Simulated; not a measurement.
Values are calculated unless marked as measured or tabulated.
Xe50+, 4 electrons, occupied as [He] 2s2.

Level of theory: scalar-relativistic Kohn-Sham, SCAN, spin-polarised, spherical densities, finite nucleus; meta-GGA in the generalised Kohn-Sham scheme; Fermi nuclear charge, rms radius 4.7859 fm (a radial shooting solver on a logarithmic mesh with Libxc functionals).

Energy parts (hartree):
total: -3716.71849
kinetic: 4023.88511
electron-nucleus: -7828.89560
Hartree: 134.72934
exchange-correlation: -46.43734

Orbitals (lengths in bohr, moments of r in powers of bohr):
orbital  occ.  eigenvalue (hartree)      <r^4>
1s          2             -1449.215  2.367e-06
2s          2             -349.8216  0.0003154

The highest occupied level is 2s at -9519.1 eV. Summed over all electrons, <r^2> = 0.02944 bohr^2, which gives a Langevin (diamagnetic) susceptibility term of -0.0233 x 10^-6 cm^3/mol. The electron density at the nucleus is 2.786e+05 e/bohr^3 (large components only).

Time and hardware: the run behind this took 0.06 s of wall time on one thread (processor not recorded).
